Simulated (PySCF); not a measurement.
# Exercise with solution: oscillator strength and radiative lifetime

Ga(F)(Cl)2(OH2) (Cl2FGaH2O), SMILES O.[F][Ga]([Cl])[Cl] (of its parts, which are bonded in the computed structure), neutral, multiplicity 1.

Coordinates come from a B3LYP-D3(BJ)/def2-SVP optimisation. The structure was generated by enumeration; whether it is a known compound was not checked.

TDDFT-PBE/def2-SVPD (PySCF) puts the first singlet state with f over 0.02 at 5.79 eV (vertical), with the transition dipole (0.367, -0.283, -0.010) in atomic units.

**Question.** Find the oscillator strength, the wavelength and the radiative lifetime that this transition would have in vacuum if emission retraced absorption.

**Answer.** 
|μ|² = 0.2149 au, so |μ| = 1.18 D. ΔE = 5.79/27.211 = 0.2128 hartree. f = (2/3) ΔE |μ|² = 0.030 (the program prints 0.031).
λ = 1239.84/5.79 = 214 nm; ν = 46699 cm⁻¹.
Einstein's coefficient A = 0.6670 ν² f s⁻¹ (ν in cm⁻¹) = 4.4e7 s⁻¹, so τ = 1/A = 23 ns. This state is S3; the lower singlets have f = 0.012, 0.001. The figure is the radiative limit of this one transition; relaxation, internal conversion, crossing to triplets and a medium change what is measured.
